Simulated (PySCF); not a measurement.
Precursor series Mo OH-CH3. All species are isolated molecules in the gas phase. One relaxed conformer stands for each flexible species; it need not be the lowest. In the def2 sets, heavy atoms carry core potentials. Quantity: redistribution energy (mixed species minus the weighted end members). Level 1: PBE-D3(BJ)/def2-TZVP // BP86-D3(BJ)/def2-SVP (PySCF). Level 2: B3LYP-D3(BJ)/def2-TZVP // BP86-D3(BJ)/def2-SVP (PySCF). B3LYP has the VWN-RPA correlation part, as in Gaussian.

| case | level 1 (kcal/mol) | level 2 (kcal/mol) |
|---|---|---|
| 4 of 6 OH replaced by CH3: [Mo(OH)2(CH3)4] | -6.8 | -8.1 |
| 5 of 6 OH replaced by CH3: [Mo(OH)(CH3)5] | -4.8 | -5.8 |
| 3 of 6 OH replaced by CH3: [Mo(OH)3(CH3)3] | -4.7 | -6.1 |
| 1 of 6 OH replaced by CH3: [Mo(OH)5(CH3)] | -3.8 | -3.9 |
| 2 of 6 OH replaced by CH3: [Mo(OH)4(CH3)2] | -0.3 | withheld |

Problem. Fit level 2 = a + b·x to the 4 complete rows by least squares, with x = level 1 in kcal/mol. Give a, b and the rms residual, and predict the withheld value.

Solution. Means of the 4 rows: x̄ = -5.025, ȳ = -5.975 kcal/mol. Σ(x − x̄)² = 4.8075 and Σ(x − x̄)(y − ȳ) = 6.3125, so b = 1.313 and a = ȳ − b·x̄ = 0.62 kcal/mol. The rms residual is 0.38 kcal/mol. At x = -0.3 the line gives 0.2 kcal/mol, outside the range of the fitted rows. The run for 2 of 6 OH replaced by CH3: [Mo(OH)4(CH3)2] gave -1.5 kcal/mol, so the line is off by 1.7 kcal/mol, more than twice the rms residual.

Codes: PySCF.
